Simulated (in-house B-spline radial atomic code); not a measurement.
Whole-atom quantities along the 39-electron series, configuration [Kr] 4d3. Computed with a radial B-spline atomic code at the basis-set limit: non-relativistic Hartree-Fock, average of the configuration, point nuclei.

For ions that NIST doesn't list, the configuration is carried over from the isoelectronic series.

This level leaves out relativity, spin-orbit splitting included, which matters for heavy ions.

```json
{"ion": "Rg72+", "Z": "111", "E/Z² (Eh)": "-2.8742", "Σ<r²> (bohr²)": "1.1144", "n(0)/Z³ (bohr⁻³)": "0.72674", "Lamb diamagnetic shielding (ppm)": "12185.9", "repulsion over attraction": "0.070563"}
{"ion": "Cn73+", "Z": "112", "E/Z² (Eh)": "-2.8781", "Σ<r²> (bohr²)": "1.0903", "n(0)/Z³ (bohr⁻³)": "0.72693", "Lamb diamagnetic shielding (ppm)": "12304.6", "repulsion over attraction": "0.069979"}
{"ion": "Fl75+", "Z": "114", "E/Z² (Eh)": "-2.8857", "Σ<r²> (bohr²)": "1.0445", "n(0)/Z³ (bohr⁻³)": "0.7273", "Lamb diamagnetic shielding (ppm)": "12542.1", "repulsion over attraction": "0.068838"}
{"ion": "Mc76+", "Z": "115", "E/Z² (Eh)": "-2.8894", "Σ<r²> (bohr²)": "1.0227", "n(0)/Z³ (bohr⁻³)": "0.72748", "Lamb diamagnetic shielding (ppm)": "12660.8", "repulsion over attraction": "0.068281"}
{"ion": "Lv77+", "Z": "116", "E/Z² (Eh)": "-2.8931", "Σ<r²> (bohr²)": "1.0016", "n(0)/Z³ (bohr⁻³)": "0.72765", "Lamb diamagnetic shielding (ppm)": "12779.5", "repulsion over attraction": "0.067733"}
{"ion": "Ts78+", "Z": "117", "E/Z² (Eh)": "-2.8967", "Σ<r²> (bohr²)": "0.98108", "n(0)/Z³ (bohr⁻³)": "0.72783", "Lamb diamagnetic shielding (ppm)": "12898.2", "repulsion over attraction": "0.067194"}
{"ion": "Og79+", "Z": "118", "E/Z² (Eh)": "-2.9002", "Σ<r²> (bohr²)": "0.96121", "n(0)/Z³ (bohr⁻³)": "0.728", "Lamb diamagnetic shielding (ppm)": "13017", "repulsion over attraction": "0.066663"}
```

Question: With what power of Z does the column «Σ<r²> (bohr²)» change over this range?

Answer: A fit of the logarithm of its size against log Z from Z = 111 to 118 has slope -2.42. Unscreened non-relativistic hydrogenic orbitals would give -2.

Timing: 7 timed runs behind this needed 0.04 to 0.07 s of wall time each (median 0.04 s), on one thread (processor not recorded).
